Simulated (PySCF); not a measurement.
Species: C3H8F3OPSi.
Numbering: `[CH3:1][P@:2](=[O:3])([CH2:4][SiH3:5])[C:6]([F:7])([F:8])[F:9]` (hydrogens: H10, H11, H12 on C1; H13, H14 on C4; H15, H16, H17 on Si5)

Geometry (PBE0-D3(BJ)/def2-SVP, Å), atoms numbered from 1 in this order:
```xyz
17
C3H8F3OPSi angstrom
C      1.9263   -1.1634    0.2886
P      0.5542   -0.0462    0.6490
O      0.3394    0.2770    2.0906
C     -0.9225   -0.6301   -0.2148
Si    -2.4997    0.1020    0.5627
C      1.0437    1.4570   -0.3836
F      2.2006    1.9608    0.0428
F      1.1984    1.1167   -1.6747
F      0.1210    2.4126   -0.3274
H      2.0482   -1.3162   -0.7927
H      1.7296   -2.1245    0.7852
H      2.8439   -0.7300    0.7115
H     -0.8566   -0.4033   -1.2909
H     -0.9706   -1.7268   -0.1105
H     -2.7538   -0.5354    1.8828
H     -2.3818    1.5786    0.7013
H     -3.6322   -0.2166   -0.3601
```

The closed-shell ground state was solved at several levels (PySCF, density fitting, gas phase, non-relativistic).

```
           level  basis functions  total energy (Eh)  HOMO (eV)  LUMO (eV)  gap (eV)  dipole (D)
wB97X-D/pcSseg-1              207         -1124.5434     -10.21       2.27     12.48        4.17
   PBE0/pcSseg-1              207         -1123.9414      -8.27       0.49      8.76        4.12
```

Problem. Estimate the row for CAM-B3LYP/def2-SVPD, a basis of 264 functions; the other rows only guide the guess.

Solution. Total energy -1124.0803 Eh, HOMO -9.78 eV, LUMO 0.75 eV, gap 10.53 eV, dipole 4.37 D.

Problem. Over all these levels, which gives the widest orbital gap and which the narrowest?

Solution. wB97X-D/pcSseg-1 (range-separated hybrid) has the widest, 12.48 eV, and PBE0/pcSseg-1 (global hybrid, 25 % exact exchange) the narrowest, 8.76 eV. The two share the basis. From the narrowest to the widest the HOMO moves by -1.94 eV and the LUMO by +1.78 eV.

Problem. How far do the dipole and the HOMO energy spread over the levels?

Solution. The dipole runs from 4.12 to 4.37 D (mean 4.22 D) and the HOMO from -10.21 to -8.27 eV.

One conformer stands for the species.

The pairwise dispersion term of wB97X-D wasn't added to the energies; at a given geometry it leaves orbitals and properties as they are.

Wall time of the runs with 17 atoms in the input: PBE0/pcSseg-1 NMR shielding, 31 s; wB97X-D/pcSseg-1 NMR shielding, 34 s; TDDFT CAM-B3LYP/def2-SVPD, 4.7 min. They ran on one thread of Intel Xeon 6975P-C. This isn't a like-for-like benchmark. The hosts were shared, so the times are rough.
